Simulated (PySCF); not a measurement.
A geometry optimisation on `CO[SiH2][GeH3]`.

Method: PBE0-D3(BJ)/def2-SVP geometry optimisation, gas phase (PySCF 2.14.0). Start geometry: GFN2-xTB. A driver script takes a list of jobs; this job's settings line and coordinates (Å) are shown.

Command:
```bash
OMP_NUM_THREADS=1 python probes_run.py task.json out
```

Input:
```
{"job": {"xc": "PBE0", "basis": "def2-SVP", "d3": "d3bj", "grid": 1, "shake": 0.01, "kind": "geom"}, "charge": 0, "multiplicity": 1}
C      2.242480     0.405530     0.106570
O      0.823630     0.445430     0.023100
Si    -0.214010    -0.805430     0.011760
Ge    -2.194450     0.289970    -0.136840
H      2.632380     0.879460    -0.810540
H      2.603580    -0.579680     0.194330
H      2.547580     1.011650     0.970120
H      0.090130    -1.706820    -1.107330
H     -0.046130    -1.614720     1.252200
H     -3.264120    -0.544650    -0.825780
H     -2.284680     1.587230    -0.862290
H     -2.896690     0.603750     1.175670
```

Output:
```
step   0  E = -2483.68466990  max force = 0.038438
step   1  E = -2483.69666327  max force = 0.009098
step   2  E = -2483.69705294  max force = 0.003340
step   3  E = -2483.69718476  max force = 0.001238
step   4  E = -2483.69723208  max force = 0.001509
step   5  E = -2483.69734922  max force = 0.002803
step   6  E = -2483.69745735  max force = 0.002589
step   7  E = -2483.69763970  max force = 0.004063
step   8  E = -2483.69791903  max force = 0.003970
step   9  E = -2483.69819751  max force = 0.004155
step  10  E = -2483.69831946  max force = 0.002357
step  11  E = -2483.69845153  max force = 0.002051
step  12  E = -2483.69853417  max force = 0.002398
step  13  E = -2483.69871496  max force = 0.003519
step  14  E = -2483.69885114  max force = 0.002799
step  15  E = -2483.69891616  max force = 0.000700
step  16  E = -2483.69892924  max force = 0.000625
step  17  E = -2483.69893436  max force = 0.000558
step  18  E = -2483.69893736  max force = 0.000452
step  19  E = -2483.69893774  max force = 0.000276
optimisation converged
```

Energies in Eh; «max force» is the largest Cartesian gradient component in Eh/bohr.

Problem. How much energy does the optimisation release, in kcal/mol?

Solution. E(step 0) − E(last step) = 0.014268 Eh, which is 9.0 kcal/mol.

Problem. Give the first gradient maximum in eV/Å.

Solution. With 1 Eh/bohr = 51.422 eV/Å, 1.977 eV/Å.

Main results: final energy -2483.69894 Eh after 19 steps; dipole 1.20 D.

Problem. Give the final coordinates.

Solution. 0.490 Å rms from the input after alignment:
```
atom  x, y, z in Å
C1     2.2648    0.3901    0.2558
O2     0.8738    0.5509    0.2185
Si3   -0.1847   -0.6748   -0.1804
Ge4   -2.3644    0.2599   -0.0949
H5     2.6751    0.1024   -0.7302
H6     2.5744   -0.3759    0.9909
H7     2.7240    1.3465    0.5487
H8     0.1152   -1.2021   -1.5528
H9    -0.0485   -1.8222    0.7766
H10   -3.4070   -0.8041   -0.4916
H11   -2.4841    1.4424   -1.0730
H12   -2.6981    0.7580    1.3228
```

On one thread of an Arm Neoverse V1, on a shared host, this took 2.0 min wall and 0.49 GiB of memory at its peak.
Labels such as C1 count atoms from 1, the log's own numbers from 0.
